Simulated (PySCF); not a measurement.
Cartesian coordinates (Å):
```xyz
5

V     -0.0472    -0.2230    -0.0053
O      1.2543    -0.4597    -1.1745
H      1.9609    -0.5928    -1.8090
O     -1.3475     0.0089     1.1661
H     -2.0516     0.1315     1.8056
```
Charge 0, spin multiplicity 4.

Q: Give the coordination number, highest occupied spin orbital, dipole moment, spin population on the central atom (Mulliken) and charge on the central atom (meta-Löwdin) at the level PySCF 2.14.0 with TPSSh-D3(BJ)/def2-TZVP // r2SCAN-D4/def2-SVP.

A: 
* **coordination number**: 2
* **highest occupied spin orbital**: -4.78 eV
* **dipole moment**: 0.003 e·Å
* **spin population on the central atom (Mulliken)**: 3.15
* **charge on the central atom (meta-Löwdin)**: 0.87 e
